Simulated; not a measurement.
Values are calculated unless marked as measured or tabulated.
Lv I, configuration [Rn] 5f14 6d10 7s2 7p4 (a chosen configuration; the ground configuration is not known).

Code: a radial shooting solver on a logarithmic mesh with Libxc functionals. Model: scalar-relativistic Kohn-Sham, r2SCAN, spin-polarised, spherical densities, finite nucleus; open shells are filled with parallel spins first (spin-orbit coupling, left out, can overturn this in heavy ions); meta-GGA in the generalised Kohn-Sham scheme; Fermi nuclear charge, rms radius 6.12 fm (estimated from 0.836 A^(1/3) + 0.57 fm).

Energy parts (eV):
total: -1405524.19
kinetic: 1924769.38
electron-nucleus: -3803174.91
Hartree: 492740.38
exchange-correlation: -19859.05

Orbitals (lengths in bohr, moments of r in powers of bohr; <r^-3> diverges for s and p1/2):
orbital  occ.  eigenvalue (eV)       <r>  <r^-3>      <r^2>
1s up       1        -212204.4  0.009131       -  0.0001233
1s down     1        -212204.3  0.009131       -  0.0001233
2s up       1        -44056.07   0.03841       -   0.001783
2s down     1        -44056.07   0.03841       -   0.001783
2p up       3        -32177.41   0.03966  138400   0.001944
2p down     3        -32177.40   0.03966  138400   0.001944
3s up       1        -11942.05    0.1008       -    0.01171
3s down     1        -11942.04    0.1008       -    0.01171
3p up       3        -8784.122    0.1118   37080    0.01455
3p down     3        -8784.112    0.1118   37080    0.01455
3d up       5        -7007.530    0.1037    3061    0.01255
3d down     5        -7007.521    0.1037    3061    0.01255
4s up       1        -3492.339    0.2150       -    0.05222
4s down     1        -3492.321    0.2150       -    0.05222
4p up       3        -2471.064    0.2444   10960    0.06784
4p down     3        -2471.048    0.2444   10960    0.06784
4d up       5        -1793.692    0.2529   858.1    0.07345
4d down     5        -1793.674    0.2529   858.1    0.07345
4f up       7        -1185.043    0.2393   200.8    0.06586
4f down     7        -1185.025    0.2393   200.8    0.06586
5s up       1        -946.9731    0.4230       -     0.2000
5s down     1        -946.9220    0.4230       -     0.2000
5p up       3        -606.4059    0.4932    3181     0.2727
5p down     3        -606.3683    0.4932    3181     0.2727
5d up       5        -355.5225    0.5530   224.5     0.3459
5d down     5        -355.4799    0.5530   224.5     0.3458
5f up       7        -127.6730    0.6400   40.60     0.4732
5f down     7        -127.6129    0.6399   40.61     0.4731
6s up       1        -193.4145    0.8441       -     0.7932
6s down     1        -193.2960    0.8443       -     0.7937
6p up       3         -96.3949     1.053   701.4      1.238
6p down     3         -96.3553     1.053   700.3      1.238
6d up       5         -27.1958     1.412   33.24      2.275
6d down     5         -27.0076     1.399   33.69      2.226
7s up       1         -22.5687     1.984       -      4.423
7s down     1         -21.5159     1.941       -      4.230
7p up       3          -6.0245     2.990   67.55      10.19
7p down     1          -4.3445     3.097   65.52      11.09

The highest occupied level is 7p down at -4.344 eV. Spin moment in Bohr magnetons: 2. The electron density at the nucleus is 5.914e+07 e/bohr^3 (large components only).

Run time: the run behind this took 0.38 s of wall time on one thread (processor not recorded).
